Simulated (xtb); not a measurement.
Input for xtb:
```
$ xtb mol.xyz --gfn 2 --uhf 1 --json

# file mol.xyz
12

C     -1.98606156     0.38777513    -0.02319402
C     -0.63409118     0.43769205     0.54985105
C      0.48260492    -0.15837745    -0.10825148
C      1.81371040    -0.02607270     0.60358398
O      0.37954257    -0.74434792    -1.18547737
H     -1.96593829    -0.14902495    -0.96898695
H     -2.37617628     1.39690193    -0.18006052
H     -2.67898810    -0.10345583     0.66504900
H     -0.48396581     0.93925237     1.49408330
H      1.75744172    -0.48877297     1.58687357
H      2.59133250    -0.51130391     0.02076336
H      2.06297815     1.02508457     0.73416001
```

Task: What dipole moment does GFN2-xTB (xtb) give?

Result: 3.76 D

Task: Give the partial charges in atom order at the level GFN2-xTB.

Result: C1 -0.10, C2 -0.04, C3 0.22, C4 -0.14, O5 -0.39, H6 0.08, H7 0.08, H8 0.08, H9 0.05, H10 0.05, H11 0.06, H12 0.05

Task: Predict the total energy from GFN2-xTB.

Result: -16.1248 Eh
